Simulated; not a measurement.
Total energies of CH6BFN2O, SMILES `NB(O)NCF`.

```xyz
12

N     1.615   -0.048    0.289
B     0.340   -0.394    0.777
O     0.264   -1.037    1.993
N    -0.854   -0.051    0.044
C    -0.851    0.704   -1.135
F    -0.429   -0.036   -2.253
H     2.438   -0.245    0.828
H     1.793    0.145   -0.680
H    -0.620   -1.065    2.360
H    -1.695   -0.580    0.203
H    -0.152    1.539   -1.051
H    -1.850    1.070   -1.376
```

The species carries charge 0 and has multiplicity 1. The structure was optimised at the PBE0-D4/def2-TZVP level. It is one conformer, not always the lowest. Basis def2-TZVPP, the Gaussian-basis code of the program.

RPA on PBE orbitals: Hartree–Fock energy of these orbitals -349.47547 Eh, correlation -1.83612 Eh (frozen core).

```json
{"functional": "LDA (SPW92)", "energy without D4 (Eh)": "-348.71373", "D4 term (kJ/mol)": "–"}
{"functional": "PBE", "energy without D4 (Eh)": "-351.02693", "D4 term (kJ/mol)": "-20.4"}
{"functional": "revPBE", "energy without D4 (Eh)": "-351.30858", "D4 term (kJ/mol)": "-71.1"}
{"functional": "BLYP", "energy without D4 (Eh)": "-351.33955", "D4 term (kJ/mol)": "-45.8"}
{"functional": "r2SCAN", "energy without D4 (Eh)": "-351.24983", "D4 term (kJ/mol)": "-5.2"}
{"functional": "B97M-V", "energy without D4 (Eh)": "-351.36064", "D4 term (kJ/mol)": "–"}
{"functional": "PBE0", "energy without D4 (Eh)": "-351.04455", "D4 term (kJ/mol)": "-17.0"}
{"functional": "B3LYP", "energy without D4 (Eh)": "-351.43873", "D4 term (kJ/mol)": "-32.4"}
{"functional": "r2SCANh", "energy without D4 (Eh)": "-351.23208", "D4 term (kJ/mol)": "-5.4"}
{"functional": "r2SCAN0", "energy without D4 (Eh)": "-351.20677", "D4 term (kJ/mol)": "-6.0"}
{"functional": "HSE06 (plane-wave form)", "energy without D4 (Eh)": "-351.02761", "D4 term (kJ/mol)": "-15.7"}
{"functional": "BHLYP", "energy without D4 (Eh)": "-351.25768", "D4 term (kJ/mol)": "-22.1"}
{"functional": "CAM-B3LYP", "energy without D4 (Eh)": "-351.30315", "D4 term (kJ/mol)": "-16.9"}
{"functional": "LC-ωPBE", "energy without D4 (Eh)": "-351.22172", "D4 term (kJ/mol)": "–"}
{"functional": "ωB97X-V", "energy without D4 (Eh)": "-351.31756", "D4 term (kJ/mol)": "–"}
{"functional": "ωB97M-V", "energy without D4 (Eh)": "-351.31302", "D4 term (kJ/mol)": "–"}
{"functional": "B2PLYP", "energy without D4 (Eh)": "-351.18276", "D4 term (kJ/mol)": "–"}
{"functional": "PBE-QIDH", "energy without D4 (Eh)": "-350.99981", "D4 term (kJ/mol)": "–"}
```

B3LYP takes the VWN-RPA correlation (the form of Gaussian; ORCA's B3LYP/G). HSE06 is the plane-wave form, built on full-range PBE exchange. The double hybrids freeze the cores in their second-order part.

LC-ωPBE has ω = 0.4 bohr⁻¹.

Wall times of runs on this molecule (12 atoms): LC-wPBE/def2-TZVPP single point, 1.6 s; PBE0-D4/def2-TZVPP single point, 2 s; B97M-V/def2-TZVPP single point, 4.4 s; wB97M-V/def2-TZVPP single point, 6 s; PBE0-D4/def2-TZVP relaxation, 26 s; PBE0-D4/def2-TZVP vibrational analysis, 1.8 min. They ran on 4 threads of Intel Xeon 6975P-C. The hosts were shared, so the times are rough. The program was a development build.
